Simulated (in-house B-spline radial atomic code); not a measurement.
Checks on a self-consistent run for the nobelium ion No⁴⁰⁺, 1s1 2s2 2p6 3s2 3p6 3d10 4s2 4p6 4d10 4f14 5s2 5p1. All numbers are computed (Dirac-Hartree-Fock, average of configuration; Fermi nucleus of rms radius 5.89892 fm) with an all-electron radial atomic-structure program (B-spline basis), not measured.

| orbital | q | ε (Eh) | <1/r> | <r²> | small-component weight |
| --- | --- | --- | --- | --- | --- |
| 1s1/2 | 1 | -5654.16932 | 149.809 | 0.000192569 | 0.16339 |
| 2s1/2 | 2 | -1155.13117 | 39.3643 | 0.00274049 | 0.040105 |
| 2p1/2 | 2 | -1126.75195 | 39.432 | 0.0018201 | 0.040273 |
| 2p3/2 | 4 | -879.12929 | 25.9691 | 0.00295875 | 0.032404 |
| 3s1/2 | 2 | -342.99248 | 14.139 | 0.0177147 | 0.014029 |
| 3p1/2 | 2 | -328.16587 | 14.0744 | 0.0156155 | 0.01401 |
| 3p3/2 | 4 | -268.73240 | 10.5038 | 0.0214624 | 0.011708 |
| 3d3/2 | 4 | -243.87651 | 10.3979 | 0.0158652 | 0.011585 |
| 3d5/2 | 6 | -232.60202 | 9.75855 | 0.0173993 | 0.011038 |
| 4s1/2 | 2 | -129.84725 | 6.10922 | 0.0789466 | 0.005383 |
| 4p1/2 | 2 | -122.51023 | 6.00809 | 0.0771805 | 0.0052828 |
| 4p3/2 | 4 | -105.58420 | 4.83051 | 0.0995358 | 0.0044814 |
| 4d3/2 | 4 | -93.57154 | 4.67337 | 0.0949437 | 0.0042747 |
| 4d5/2 | 6 | -90.50875 | 4.44976 | 0.101579 | 0.0040773 |
| 4f5/2 | 6 | -74.77321 | 4.23277 | 0.0874976 | 0.0037356 |
| 4f7/2 | 8 | -73.89924 | 4.14903 | 0.0903664 | 0.0036531 |
| 5s1/2 | 2 | -63.23633 | 3.04179 | 0.27659 | 0.002273 |
| 5p1/2 | 0.33333 | -60.14991 | 2.97456 | 0.28279 | 0.0022144 |
| 5p3/2 | 0.66667 | -54.49408 | 2.53675 | 0.344228 | 0.0019483 |

Electron-electron repulsion V_ee = 8809.5081 hartree.

Task: What total energy follows from the eigenvalues?

Result: The eigenvalues count the repulsion twice, so E = Σqε - V_ee = -21589.893 - 8809.508 = -30399.401 hartree; the run printed -30399.401.

Task: Does the Dirac virial theorem hold?

Result: For a point nucleus E = -2c²Σq·w, with w the small-component weight. Here Σq·w = 0.80828 and c = 137.0360, so the ratio E/(-2c²Σq·w) is 1.001396; the finite nucleus accounts for the departure from 1.

Task: What diamagnetic shielding (Lamb formula) and susceptibility (Langevin formula) do the radii give?

Result: σ = (α²/3)Σq<1/r> = 766.167/(3·137.036²) = 13600 ppm, and χ = -0.79199×10⁻⁶·Σq<r²> = -3.299×10⁻⁶ cm³/mol with Σq<r²> = 4.166 bohr². Both are non-relativistic formulas without the paramagnetism of open shells; for so heavy an element the full relativistic shielding is larger by tens of per cent and can be twice as large.

Time and hardware: the calculation behind this took 0.98 s of wall time on one thread (processor not recorded).
